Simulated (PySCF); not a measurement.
Highest occupied level (eV) of eight silicon and germanium compounds: PBE beside r2SCAN, computed with PySCF for isolated molecules in the bases named; differences from unrounded values. The eight are the first of their class met in an unordered collection, after screening for sound electronic states; none was chosen by its value. Each molecule has one DFT geometry for both levels.

```tsv
molecule	basis	r2SCAN	PBE	difference
CH6O2Si2, SMILES [SiH3]O[SiH2]C=O	def2-TZVP	-5.95	…	…
C₂H₁₁NSi₃, SMILES N1([SiH3])[SiH2]CC[SiH2]1	def2-TZVP	-6.42	…	…
C₃H₇FSi₂, SMILES C#C[SiH2][C@H](F)[SiH3]	def2-TZVP	-7.11	-6.84	0.27
C2H8O2Si, SMILES C[Si](C)(O)O	def2-TZVP	-7.03	-6.70	0.33
CH10N2Si3, SMILES N[Si@@]1([SiH3])NC[SiH2]1	def2-TZVP	-5.43	-5.22	0.21
GeH6O2Si, SMILES [OH][GeH2][O][SiH3]	def2-TZVP	-7.48	-7.11	0.37
C3H8OSi, SMILES OC1([SiH3])CC1	def2-TZVP	-6.22	…	…
C3H7NSi, SMILES C1C=CN1[SiH3]	def2-TZVP	-5.06	-4.89	0.18
```

Q: Some entries are withheld; supply them. (Estimate from the structure and the level; the computed values follow.)

A: 
- C₂H₁₁NSi₃, SMILES N1([SiH3])[SiH2]CC[SiH2]1, PBE: -6.13
- C₂H₁₁NSi₃, SMILES N1([SiH3])[SiH2]CC[SiH2]1, difference: 0.29
- CH6O2Si2, SMILES [SiH3]O[SiH2]C=O, PBE: -5.68
- CH6O2Si2, SMILES [SiH3]O[SiH2]C=O, difference: 0.26
- C3H8OSi, SMILES OC1([SiH3])CC1, PBE: -5.96
- C3H8OSi, SMILES OC1([SiH3])CC1, difference: 0.26

PBE lies below r2SCAN in 0 and above it in 8 of the eight; the mean signed difference is 0.27 and the largest 0.37 eV.
